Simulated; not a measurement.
Question: Species: Th4+. Configuration: [Rn]. Method: scalar-relativistic Kohn-Sham, PBE, spin-polarised, spherical densities, point nucleus; computed with a radial shooting solver on a logarithmic mesh with Libxc functionals. Some entries of the table are withheld. Estimate them.

orbital  occ.  eigenvalue (eV)  <1/r> (bohr^-1)
1s          2        -110097.5            118.3
2s          2        -20442.93            27.85
2p          6        -17103.66            23.48
3s          2        -5148.805            10.28
3p          6        -4216.960            9.044
3d         10              (1)            8.413
4s          2        -1319.663            4.474
4p          6        -1015.146            3.953
4d         10        -700.1407              (2)
4f         14        -362.8969              (3)
5s          2        -316.5921            1.996
5p          6        -223.8328            1.725
5d         10              (4)            1.422
6s          2         -78.4210           0.8667
6p          6         -55.0473           0.7128

Answer: 
(1) 3d eigenvalue (eV): -3383.672
(2) 4d <1/r> (bohr^-1): 3.570
(3) 4f <1/r> (bohr^-1): 3.221
(4) 5d eigenvalue (eV): -124.0666

The run behind this took 0.36 s of wall time on one thread (processor not recorded).
